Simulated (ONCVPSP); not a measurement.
## Sn: ONCV pseudisation with PBE, scalar-relativistic reference atom.

| Quantity | Value |
| --- | --- |
| Element | Sn (Z = 50) |
| Generator | ONCVPSP 4.0.1 |
| Type | optimised norm-conserving Vanderbilt (ONCV) |
| Functional | PBE |
| Relativity | scalar-relativistic |
| Frozen core | [Kr] |
| Valence charge | 14 |
| Reference configuration | 4d10 5s2 5p2 |
| Partial waves | 5s: rc 2.00 bohr, ncon 3, nbas 6, qcut 2.7 1/bohr, 2 projectors, debl 2.5 Ha; 5p: rc 2.05 bohr, ncon 3, nbas 7, qcut 4.7 1/bohr, 2 projectors, debl 3.1 Ha; 4d: rc 1.20 bohr, ncon 4, nbas 9, qcut 14.3 1/bohr, local; f scattering state at 0.09 Ha: rc 2.25 bohr, ncon 3, nbas 7, qcut 5.2 1/bohr, 1 projector |
| Local potential | the d channel |
| Core correction | Teter function, fcfact 5.75, rcfact 1.25 |

All-electron outer shells of the reference configuration (PBE, scalar-relativistic, ld1.x):

```
shell  level (eV)  outermost node (bohr)  outermost maximum (bohr)
   4s     -133.93                   0.40                      0.74
   4p      -89.70                   0.41                      0.79
   4d      -25.84                   0.39                      0.88
   5s      -10.55                   0.98                      2.01
   5p       -3.69                   1.09                      2.55
```

(1) Estimate the cutoffs (Ha) at which the residual kinetic energy of the hardest occupied pseudo-wave falls to 1 and 0.1 mHa per electron.

(2) Does the potential have ghost states?

(3) Which valence shell sets the plane-wave cutoff?

Answers

(1) 49 Ha and 60 Ha.

(2) Ghosts flagged at negative energy: s at -110.7 eV; GHOST(+) flagged for p at 6.8 eV. A true bound ghost makes a file unfit for plane-wave use.

(3) 4d: 49 Ha for 1 mHa per electron, against 18 Ha for 5s.

Its largest configuration-test error is -1.4 meV (4d10 5s2 5p1). 3 of 4 tests not solved or not reliable.

The ONCVPSP run behind this took 2.6 s of wall time on one thread (processor not recorded).
